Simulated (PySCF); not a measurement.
## Relatives of 3-fluorophenylacetylene: proton affinities (298 K, kJ/mol) at the best site tried

Computed at ωB97X-D3(BJ)/def2-TZVP // PBE0-D3(BJ)/def2-SVP with PySCF (density fitting, grid level 2). Enthalpies at 298.15 K use unscaled PBE0-D3(BJ)/def2-SVP harmonic frequencies.

Starting point: 3-fluorophenylacetylene, `C#Cc1cccc(F)c1` (C8H5F), 837 (`C=[C+]c1cccc(F)c1`).

```jsonl
{"molecule": "1,2-difluorobenzene, Fc1ccccc1F (C6H4F2)", "value": "751", "change": "-86", "site or products": "FC1=CCC=CC1=[F+]"}
{"molecule": "Fc1cccc(F)c1 (C6H4F2)", "value": "775", "change": "-62", "site or products": "FC1=CC(=[F+])CC=C1"}
{"molecule": "4-fluorotoluene, Cc1ccc(F)cc1 (C7H7F)", "value": "782", "change": "-55", "site or products": "CC1=CCC(=[F+])C=C1, site undecided"}
{"molecule": "2-fluorotoluene, Cc1ccccc1F (C7H7F)", "value": "794", "change": "-43", "site or products": "CC1=CCC=CC1=[F+]"}
{"molecule": "4-fluoroaniline, Nc1ccc(F)cc1 (C6H6FN)", "value": "881", "change": "44", "site or products": "[NH3+]c1ccc(F)cc1"}
```

Gas phase, one low conformer a species, no spin-orbit coupling; the best conformer of a species may have been missed, which can turn small differences round.

How does the value change on going from the starting point to 3-fluoroaniline, `Nc1cccc(F)c1` (C6H6FN)?

It rises by 54 to 891 (`[NH2+]=C1C=CCC(F)=C1`).

Cost: 7 timed runs behind this (inputs of 12 to 15 atoms) took 32 to 93 min of wall time each (median 60 min), on one thread of various Arm Neoverse and Intel Xeon processors. The hosts were shared, so the times are rough.
